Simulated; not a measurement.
# A barrier at the coupled-cluster level

Start structure (Si$_{4}$H$_{10}$ClF, singlet), relaxed at PBE0-D4/def2-TZVP:

Si1  (0.007, 0.686, -0.388)
Si2  (2.119, -0.103, 0.244)
Si3  (-0.493, 0.093, -2.596)
Si4  (-1.731, -0.025, 1.006)
Cl5  (0.039, 2.767, -0.277)
H6  (-0.119, -0.717, 3.098)
F7  (0.624, -1.267, 3.046)
H8  (2.509, 0.457, 1.561)
H9  (2.098, -1.588, 0.285)
H10  (3.089, 0.346, -0.791)
H11  (-1.826, 0.626, -2.981)
H12  (0.542, 0.639, -3.512)
H13  (-0.511, -1.391, -2.701)
H14  (-1.906, -1.499, 0.921)
H15  (-1.436, 0.322, 2.433)
H16  (-3.004, 0.654, 0.652)
(Å)

The step: Si₄H₉Cl ([SiH3][Si]([SiH3])([SiH3])[Cl]) + HF → Si₃H₇Cl ([SiH3][SiH]([SiH3])[Cl]) + SiH₃F ([F][SiH3]); bonds formed: Si1–H6, Si2–F7; bonds broken: Si1–Si2, H6–F7. Computed with an electronic-structure code (basis: def2-TZVPP and def2-QZVPP); correlated methods freeze the cores. Extrapolation: Hartree–Fock as exp(−7.88 √X), correlation as X^−2.97. Energies below are by CCSD(T) at an estimated basis limit (MP2 extrapolated from triple and quadruple zeta, plus CCSD(T) − MP2 in triple zeta).

Question: What are the electronic barrier and the energy of the step, from the start structure to the end structure? (Judge from chemistry; the value comes from the calculation.)

Answer: The calculation gives: Barrier 169.3 kJ/mol; step energy -113.1 kJ/mol (downhill); reverse barrier, their difference, 282.4 kJ/mol. Barrier and step energy count from the start structure, the reverse barrier from the end structure.

The saddle point: One imaginary mode of 1098i cm⁻¹.
```csv
pair,start (Å),saddle (Å),end (Å)
Si1–H6,3.76,1.81,1.49
Si2–F7,3.38,1.95,1.60
Si1–Si2,2.34,2.62,4.00
H6–F7,0.93,1.19,2.93
```

Zero-point energy (harmonic, PBE0-D4): ZPE is 232.3 kJ/mol at the start and 224.1 kJ/mol at the saddle, so the barrier goes from 169.3 to 161.1 kJ/mol.

No T1 diagnostic of these runs exceeds 0.015.

Labels in which every atom is bracketed show which atoms are joined, not bond orders.

For scale, one of the runs: CCSD(T)/def2-TZVPP, 381 basis functions, launched by `dft run in.yaml --threads 4 --pin off --events-out ev --progress --plain --max-ram 46080MiB --backend cuda --devices 0, --max-vram 37GiB`. Hardware: 4 CPU threads of an AMD EPYC 7R13 and a share of one NVIDIA H100, shared host. Wall time 10 s; peak host memory 0.88 GiB.
